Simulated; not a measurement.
Task: The mean radii <r> (bohr) of the occupied orbitals of an atom or ion are listed with their occupations. Calculated with a radial shooting solver on a logarithmic mesh with Libxc functionals: Dirac Kohn-Sham, Wu-Cohen GGA, spin-unpolarised, spherical densities, finite nucleus; Fermi nuclear charge, rms radius of each element as measured or else 0.836 A^(1/3) + 0.57 fm.

| orbital | occ. | <r> |
|---|---|---|
| 1s1/2 | 2 | 0.01302 |
| 2s1/2 | 2 | 0.05380 |
| 2p1/2 | 2 | 0.04333 |
| 2p3/2 | 4 | 0.05398 |
| 3s1/2 | 2 | 0.1402 |
| 3p1/2 | 2 | 0.1314 |
| 3p3/2 | 4 | 0.1505 |
| 3d3/2 | 4 | 0.1295 |
| 3d5/2 | 6 | 0.1351 |
| 4s1/2 | 2 | 0.3039 |
| 4p1/2 | 2 | 0.3015 |
| 4p3/2 | 4 | 0.3388 |
| 4d3/2 | 4 | 0.3342 |
| 4d5/2 | 6 | 0.3452 |
| 4f5/2 | 6 | 0.3314 |
| 4f7/2 | 8 | 0.3367 |
| 5s1/2 | 2 | 0.6271 |
| 5p1/2 | 2 | 0.6495 |
| 5p3/2 | 4 | 0.7294 |
| 5d3/2 | 4 | 0.8097 |
| 5d5/2 | 6 | 0.8378 |
| 6s1/2 | 2 | 1.392 |
| 6p1/2 | 2 | 1.560 |
| 6p3/2 | 4 | 1.822 |
| 5f5/2 | 6 | 1.333 |
| 7s1/2 | 1 | 3.706 |
| 5f7/2 | 1 | 1.390 |

Name the element and its charge. Open shells, if any, fill j = l - 1/2 first.

Result: Z = 95, americium, charge +1: Am+ in [Rn] 5f7 7s1. The 1s radius gives Z: for a bare nucleus <r> = (2 gamma + 1)/(2Z) with gamma = sqrt(1 - (Z/c)^2), 0.01285 bohr for Z = 95, and screening makes it slightly larger (0.01302 here). The occupations add up to 94, and the charge is Z minus that.

Timing: the run behind this took 0.23 s of wall time on one thread (processor not recorded).
